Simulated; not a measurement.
Isolated molecules relaxed with PBE0-D4/def2-TZVP; ΔE leaves out vibrations. CCSD(T)/CBS adds triple-zeta CCSD(T) − MP2 to the extrapolated MP2 energy (def2 sets, frozen cores). DFT in def2-TZVPP. B3LYP here is the variant with VWN-RPA as its local correlation; programs differ in this. Each species was taken in one conformer, which may not be the lowest.

`C#C[SiH2]P` + `O=C=[N][AlH][Cl]` → `O=C=NP` + `C#C[SiH2][AlH][Cl]`  (redistribution)

```csv
species,B3LYP energy (Eh)
`C#C[SiH2]P`,-710.09925
`O=C=[N][AlH][Cl]`,-871.57129
`O=C=NP`,-510.74369
`C#C[SiH2][AlH][Cl]`,-1070.86331
```

Q: Work out ΔE.

A: ΔE = (-510.74369) + (-1070.86331) − (-710.09925) − (-871.57129) = 0.06354 Eh = +1.73 eV. CCSD(T)/CBS gives +1.82 eV.

Largest T1 diagnostic among the species: 0.017.

At CCSD(T), def2-SVP lies +0.03 eV from the extrapolated value and def2-TZVPP −0.00 eV. From PBE to PBE0 (25 % exact exchange), in def2-TZVPP and without D4, ΔE moves by +0.08 eV.

Wall-clock times of runs on species here (6 to 9 atoms): CCSD(T)/def2-SVP single point (4 runs), 1.4 to 3.9 s each; PBE0-D4/def2-TZVP vibrational analysis (4 runs), 57 s to 2.7 min each. They ran on 2 to 4 threads of Arm Neoverse V1 (where recorded). Some hosts were shared, and the program was a development build.
